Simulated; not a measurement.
Molecular dynamics of CH7B2FOSi

Input file:

```yaml
crystal:
  periodic: [false, false, false]
  atoms:
    - { symbol: B, position_ang: [-1.804705, -1.774329, 0.332743] }
    - { symbol: O, position_ang: [-0.834656, -0.848601, -0.005674] }
    - { symbol: C, position_ang: [-0.70858, 0.404273, 0.652139] }
    - { symbol: F, position_ang: [0.028649, 0.190852, 1.910912] }
    - { symbol: B, position_ang: [0.394327, 1.357799, 0.054124] }
    - { symbol: Si, position_ang: [1.895652, 0.564774, -1.037783] }
    - { symbol: H, position_ang: [-1.772603, -2.805883, -0.253917] }
    - { symbol: H, position_ang: [-2.622867, -1.490879, 1.158557] }
    - { symbol: H, position_ang: [-1.690634, 0.782127, 0.946407] }
    - { symbol: H, position_ang: [0.327357, 2.512434, 0.346188] }
    - { symbol: H, position_ang: [1.390132, 0.400643, -2.448862] }
    - { symbol: H, position_ang: [2.316569, -0.786284, -0.542977] }
    - { symbol: H, position_ang: [3.101861, 1.458274, -1.097158] }
basis:
  gaussian: { orbitals: "6-31G" }
hamiltonian:
  xc: r2scanh
  dispersion: d4
md:
  timestep: 0.5
  n_steps: 206
  ensemble: nvt_langevin
  temperature: 300.0
  initial_velocities: maxwell_boltzmann
  seed: 362639
  friction: 0.01
scf:
  lower_state_search: "off"
```

Command:

```bash
$ dft run input.yaml --threads 2 --pin off --max-ram 3072MiB --backend cpu --events-out ev --progress --plain --runs-dir out
```

It starts from a relaxed structure.

Output, in part (one step line in 7, the closing report, with atoms numbered from 0):

```
md step     0: t =     0.00 fs  T =   276.9 K  F+E_penalty+E_count = -15136.26658977 eV  E_kin = 0.465336 eV  (14 SCF iters)
md step     7: t =     3.50 fs  T =   174.2 K  F+E_penalty+E_count = -15136.12003498 eV  E_kin = 0.292777 eV  (14 SCF iters)
md step    14: t =     7.00 fs  T =   138.2 K  F+E_penalty+E_count = -15136.10667110 eV  E_kin = 0.232304 eV  (22 SCF iters)
md step    21: t =    10.50 fs  T =   106.6 K  F+E_penalty+E_count = -15136.00721631 eV  E_kin = 0.179062 eV  (14 SCF iters)
md step    28: t =    14.00 fs  T =   125.3 K  F+E_penalty+E_count = -15135.99768552 eV  E_kin = 0.210515 eV  (14 SCF iters)
md step    35: t =    17.50 fs  T =   144.9 K  F+E_penalty+E_count = -15136.06401999 eV  E_kin = 0.243550 eV  (22 SCF iters)
md step    42: t =    21.00 fs  T =   168.5 K  F+E_penalty+E_count = -15136.05284412 eV  E_kin = 0.283208 eV  (21 SCF iters)
md step    49: t =    24.50 fs  T =   183.1 K  F+E_penalty+E_count = -15136.04369435 eV  E_kin = 0.307709 eV  (22 SCF iters)
md step    56: t =    28.00 fs  T =   150.5 K  F+E_penalty+E_count = -15136.06703848 eV  E_kin = 0.252972 eV  (21 SCF iters)
md step    63: t =    31.50 fs  T =   189.8 K  F+E_penalty+E_count = -15136.09049468 eV  E_kin = 0.318887 eV  (21 SCF iters)
md step    70: t =    35.00 fs  T =   223.6 K  F+E_penalty+E_count = -15136.11733763 eV  E_kin = 0.375718 eV  (21 SCF iters)
md step    77: t =    38.50 fs  T =   230.1 K  F+E_penalty+E_count = -15136.13542277 eV  E_kin = 0.386695 eV  (20 SCF iters)
md step    84: t =    42.00 fs  T =   185.2 K  F+E_penalty+E_count = -15136.12665266 eV  E_kin = 0.311130 eV  (20 SCF iters)
md step    91: t =    45.50 fs  T =   144.4 K  F+E_penalty+E_count = -15136.01108145 eV  E_kin = 0.242586 eV  (14 SCF iters)
md step    98: t =    49.00 fs  T =   191.6 K  F+E_penalty+E_count = -15136.02082540 eV  E_kin = 0.321990 eV  (20 SCF iters)
md step   105: t =    52.50 fs  T =   161.8 K  F+E_penalty+E_count = -15135.98893040 eV  E_kin = 0.271938 eV  (14 SCF iters)
md step   112: t =    56.00 fs  T =   192.0 K  F+E_penalty+E_count = -15136.02815676 eV  E_kin = 0.322635 eV  (22 SCF iters)
md step   119: t =    59.50 fs  T =   224.0 K  F+E_penalty+E_count = -15136.05226741 eV  E_kin = 0.376389 eV  (21 SCF iters)
md step   126: t =    63.00 fs  T =   184.7 K  F+E_penalty+E_count = -15136.01151855 eV  E_kin = 0.310287 eV  (20 SCF iters)
md step   133: t =    66.50 fs  T =   212.5 K  F+E_penalty+E_count = -15136.00495980 eV  E_kin = 0.357144 eV  (20 SCF iters)
md step   140: t =    70.00 fs  T =   209.3 K  F+E_penalty+E_count = -15135.93493810 eV  E_kin = 0.351644 eV  (21 SCF iters)
md step   147: t =    73.50 fs  T =   229.3 K  F+E_penalty+E_count = -15135.92252717 eV  E_kin = 0.385356 eV  (22 SCF iters)
md step   154: t =    77.00 fs  T =   221.0 K  F+E_penalty+E_count = -15135.89875933 eV  E_kin = 0.371306 eV  (22 SCF iters)
md step   161: t =    80.50 fs  T =   223.8 K  F+E_penalty+E_count = -15135.90503364 eV  E_kin = 0.376013 eV  (22 SCF iters)
md step   168: t =    84.00 fs  T =   168.7 K  F+E_penalty+E_count = -15135.81739075 eV  E_kin = 0.283541 eV  (22 SCF iters)
md step   175: t =    87.50 fs  T =   215.6 K  F+E_penalty+E_count = -15135.85955160 eV  E_kin = 0.362331 eV  (22 SCF iters)
md step   182: t =    91.00 fs  T =   264.8 K  F+E_penalty+E_count = -15135.94020523 eV  E_kin = 0.444881 eV  (21 SCF iters)
md step   189: t =    94.50 fs  T =   287.5 K  F+E_penalty+E_count = -15135.97503534 eV  E_kin = 0.483162 eV  (20 SCF iters)
md step   196: t =    98.00 fs  T =   383.3 K  F+E_penalty+E_count = -15136.00799332 eV  E_kin = 0.644014 eV  (19 SCF iters)
md step   203: t =   101.50 fs  T =   287.6 K  F+E_penalty+E_count = -15135.89370065 eV  E_kin = 0.483216 eV  (20 SCF iters)
md step   206: t =   103.00 fs  T =   286.0 K  F+E_penalty+E_count = -15135.89233946 eV  E_kin = 0.480523 eV  (19 SCF iters)
Total energy: -15135.89234870 eV, -556.2337843383 hartree
Atom 0 at    -2.007197    -1.783919     0.537607 Å, force     0.484422     1.494644     1.140098 eV/Å
Atom 1 at    -1.093917    -0.800207     0.134649 Å, force    -1.183750    -3.151286    -2.088675 eV/Å
Atom 2 at    -0.759609     0.308809     0.791624 Å, force    -0.800574     1.186862     2.225774 eV/Å
Atom 3 at     0.226112    -0.064998     1.827376 Å, force     0.437746     0.159550     0.380988 eV/Å
Atom 4 at     0.175993     1.294099     0.117027 Å, force     1.256746     1.020131    -0.550567 eV/Å
Atom 5 at     1.606104     0.667551    -1.142740 Å, force     0.741159    -0.290686     0.324867 eV/Å
Atom 6 at    -2.239396    -2.698406    -0.102227 Å, force     0.063784    -0.882834    -1.067004 eV/Å
Atom 7 at    -2.547364    -1.634718     1.590056 Å, force    -0.082548     0.145638     0.118127 eV/Å
Atom 8 at    -1.599425     0.703447     1.367375 Å, force    -0.157042     0.066248     0.099959 eV/Å
Atom 9 at     0.140793     2.445300     0.425688 Å, force    -0.106327    -0.000794     0.100358 eV/Å
Atom 10 at     1.010393    -0.159029    -2.206792 Å, force    -0.245818    -0.296316    -0.471706 eV/Å
Atom 11 at     2.668836    -0.280540    -0.481213 Å, force    -0.589914     0.790421    -0.325337 eV/Å
Atom 12 at     2.223988     1.876389    -1.810344 Å, force     0.182115    -0.241580     0.113115 eV/Å
Dipole moment:    -0.435044     0.140376    -0.000623 e Å
```

All steps were run. The mean temperature of the second half is 22 % below the set value. A run of 0.1 ps of so small a system gives no equilibrium averages. Limits of this set-up: no polarisation functions.

The same pairs are bonded in the first frame and the last. Pairs count as bonded within 1.25 times the sum of covalent radii (0.12 Å more for H–H).

Last frame:

```xyz
13
Properties=species:S:1:pos:R:3
B -2.007 -1.784 0.538
O -1.094 -0.800 0.135
C -0.760 0.309 0.792
F 0.226 -0.065 1.827
B 0.176 1.294 0.117
Si 1.606 0.668 -1.143
H -2.239 -2.698 -0.102
H -2.547 -1.635 1.590
H -1.599 0.703 1.367
H 0.141 2.445 0.426
H 1.010 -0.159 -2.207
H 2.669 -0.281 -0.481
H 2.224 1.876 -1.810
```

The run took 15 min on 2 threads of Arm Neoverse N1 (shared host), peak memory 0.16 GiB.
